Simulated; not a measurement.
Species: C$_{2}$H$_{6}$FGe, net charge 0, doublet state. It need not be the lowest isomer of its formula. 
Geometry from a B3LYP-D3(BJ)/def2-TZVP optimisation:
SMILES: [CH3][Ge]([F])[CH3]
```xyz
10

C      1.5511    -0.9659    -0.4145
Ge     0.0654     0.1207     0.3138
C     -1.6823    -0.8013     0.1960
F     -0.0840     1.4619    -0.8388
H      1.6832    -1.8671     0.1839
H      2.4754    -0.3919    -0.4160
H      1.2931    -1.2396    -1.4396
H     -2.4828    -0.1395     0.5201
H     -1.6754    -1.6961     0.8180
H     -1.8430    -1.0800    -0.8475
```
Charge 0, spin multiplicity 2.

Total electronic energies in hartree. Correlated levels leave the core frozen unless marked. UHF or UKS for open shells. No spin-orbit coupling. Frozen are the shells of the preceding noble gas and the d and f shells that filled before the atom's block. Non-relativistic. CBS marks a two-point X^-3 extrapolation of the correlation energy; Hartree-Fock from the larger set. [CCSD(T)-MP2]/basis is that difference in the basis named.

```tsv
level	program	energy (Eh)
HF/cc-pVDZ	unnamed code	-2254.02719
RI-HF/cc-pVTZ	unnamed code	-2254.16544
BLYP-D4/def2-TZVPD	unnamed code + dftd4	-2256.77709
PBE0/6-31G*	unnamed code	[?]
PBE0-D3(BJ)/def2-TZVP	unnamed code + dftd3	-2256.30772
PBE0/def2-TZVP	unnamed code	-2256.30211
PBE0/def2-QZVPP	unnamed code	-2256.35987
BHLYP-D3(BJ)/def2-TZVPD	unnamed code + dftd3	-2256.66192
r2SCAN0/def2-TZVPD	unnamed code	-2256.62339
wB97M-V/def2-TZVPD	unnamed code	[?]
wB97X-V/def2-TZVPD	unnamed code	-2256.51270
B2GP-PLYP-D3(BJ)/def2-TZVPD	unnamed code + dftd3	-2256.04067
B2PLYP-D3(BJ)/def2-TZVPD	unnamed code + dftd3	-2256.22139
MP2/cc-pVDZ	unnamed code	-2254.58505
SCS-MP2/STO-3G	unnamed code	-2228.25732
SCS-MP2/6-31G	unnamed code	-2254.02431
SCS-MP2/6-31G*	unnamed code	-2254.26110
CCSD/6-31G	unnamed code	-2254.05673
CCSD/cc-pVDZ	unnamed code	-2254.62850
CCSD(T)/cc-pVDZ	unnamed code	-2254.64304
CCSD(T)/cc-pVTZ	unnamed code	-2254.93579
RI-MP2/CBS(cc-pVTZ,cc-pVQZ)+[CCSD(T)-MP2]/cc-pVTZ	unnamed code	-2255.0467
CCSD(T)/CBS(cc-pVTZ,cc-pVQZ)	unnamed code	-2255.0407
```

Task: What belongs in the gaps?

Result: 
- PBE0/6-31G*, energy (Eh): -2255.93707
- wB97M-V/def2-TZVPD, energy (Eh): -2256.56789
